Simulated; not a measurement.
C₁₀H₁₄F₆N₂NiO₄⁺, that is cis-Ni(NH3)2(tfac)2 with one electron fewer. The state is a quartet with charge 1. Geometry PBE-D4/def2-SVP, that of the neutral triplet.

```csv
atom,x (Å),y (Å),z (Å)
Ni1,0.045,-1.050,0.651
N2,0.629,-1.390,2.633
H3,-0.211,-1.495,3.219
H4,1.084,-0.512,2.918
H5,1.280,-2.156,2.848
N6,-0.354,-3.032,0.081
H7,-0.793,-3.711,0.716
H8,0.549,-3.415,-0.232
H9,-0.950,-2.962,-0.755
O10,0.494,0.920,0.950
C11,1.371,1.522,0.253
C12,1.244,3.028,0.168
C13,2.423,0.889,-0.473
C14,2.614,-0.497,-0.543
C15,3.832,-1.032,-1.320
F16,4.646,-1.729,-0.490
F17,4.577,-0.061,-1.896
F18,3.434,-1.876,-2.298
O19,1.911,-1.430,-0.035
H20,0.781,3.422,1.091
H21,0.562,3.261,-0.678
H22,2.211,3.531,-0.026
H23,3.131,1.528,-1.014
O24,-1.812,-0.734,1.410
C25,-2.649,0.065,0.882
C26,-3.808,0.499,1.758
C27,-2.560,0.597,-0.437
C28,-1.537,0.289,-1.348
C29,-1.519,1.039,-2.696
F30,-0.489,1.928,-2.704
F31,-2.653,1.737,-2.943
F32,-1.329,0.189,-3.724
O33,-0.560,-0.511,-1.216
H34,-3.459,1.302,2.442
H35,-4.136,-0.348,2.391
H36,-4.664,0.890,1.177
H37,-3.335,1.303,-0.761
```

Single mean-field runs in def2-TZVP are fitted with def2-universal-jkfit. At HF/def2-TZVP the charge 1 quartet is spin-contaminated (final ⟨S²⟩ up to 4.10, 3.75 for a pure state).

Problem. Estimate the α-spin orbital energies around the gap (eV) with HF/def2-TZVP, PBE-D4/def2-TZVP, revPBE-D4/def2-TZVP, r2SCAN-D4/def2-TZVP, PBE0-D4/def2-TZVP.

Solution. 
```csv
orbital,HF/def2-TZVP,PBE-D4/def2-TZVP,revPBE-D4/def2-TZVP,r2SCAN-D4/def2-TZVP,PBE0-D4/def2-TZVP
HOMO−13,-19.26,-12.56,-12.46,-13.00,-14.58
HOMO−12,-18.99,-12.50,-12.42,-12.96,-14.41
HOMO−11,-18.90,-12.39,-12.29,-12.93,-14.26
HOMO−10,-18.50,-12.10,-12.03,-12.60,-14.15
HOMO−9,-18.19,-11.73,-11.65,-12.21,-13.89
HOMO−8,-17.82,-11.66,-11.59,-12.17,-13.79
HOMO−7,-17.51,-11.19,-11.12,-11.79,-13.57
HOMO−6,-17.35,-10.99,-10.92,-11.52,-13.07
HOMO−5,-17.26,-10.88,-10.81,-11.39,-12.76
HOMO−4,-16.87,-10.65,-10.57,-11.03,-12.33
HOMO−3,-16.54,-10.15,-10.07,-10.57,-11.67
HOMO−2,-15.63,-9.99,-9.91,-10.41,-11.45
HOMO−1,-14.66,-9.32,-9.26,-9.85,-11.20
HOMO,-12.41,-9.27,-9.20,-9.79,-11.19
LUMO,-2.43,-6.56,-6.45,-6.47,-5.81
LUMO+1,-0.91,-6.53,-6.42,-6.45,-5.71
LUMO+2,-0.58,-4.06,-3.96,-3.38,-3.11
LUMO+3,0.44,-3.54,-3.43,-3.26,-2.56
LUMO+4,0.66,-3.51,-3.39,-3.23,-2.44
LUMO+5,1.03,-3.05,-2.97,-2.30,-2.04
β HOMO,-12.37,-9.77,-9.67,-9.89,-10.42
β LUMO,-4.84,-9.32,-9.22,-9.49,-9.17
```

Time and hardware: 5 timed runs behind this (inputs of 37 atoms) needed 10 to 15 s of wall time each (median 11 s), on one NVIDIA H100 GPU, with 2 threads of AMD EPYC 7R13. Among them: revPBE-D4/def2-TZVP single point, 10 s; PBE-D4/def2-TZVP single point, 11 s; r2SCAN-D4/def2-TZVP single point, 13 s; PBE0-D4/def2-TZVP single point, 15 s. Launch command: `dft run in.yaml --threads 2 --pin off --events-out ev --progress --plain --max-ram 22528MiB --backend cuda --devices 0, --max-vram 18GiB`. The times give a sense of scale, and aren't a controlled comparison. The hosts and some GPUs were shared, so the times are rough. The program was a development build.
